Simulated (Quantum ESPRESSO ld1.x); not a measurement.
The numbers below are computed, except where a source is named.
Task: Valence configurations of Am+ (all share [Rn]). Level of theory: Dirac Kohn-Sham, PBEsol, spin-unpolarised, spherical densities, point nucleus; open shells fill j = l - 1/2 first (ld1.x of Quantum ESPRESSO 7.5). Order these by energy: 5f6 7s1 7p1; 5f7 7p1; 5f6.5 7s1.5; 5f8; 5f6 7s1.5 7p0.5; 5f7 6d1; 5f7 7s0.5 7p0.5; 5f7 7s1; 5f6.5 7s1 7p0.5; 5f6 7s2.

Result: From the lowest, in eV above it: 5f6.5 7s1.5 0.000; 5f7 7s1 0.172; 5f6 7s2 0.668; 5f6.5 7s1 7p0.5 1.738; 5f7 7s0.5 7p0.5 1.808; 5f7 6d1 2.219; 5f6 7s1.5 7p0.5 2.511; 5f8 2.595; 5f7 7p1 3.449; 5f6 7s1 7p1 4.367. NIST lists [Rn] 5f7 7s1 as the ground configuration; this level of theory puts 5f6.5 7s1.5 lower, by 0.172 eV. The energies are those of spherical spin-averaged densities, not of single terms.

Run times: 10 timed runs behind this needed 1 to 1.2 s of wall time each (median 1.1 s), on one thread (processor not recorded).
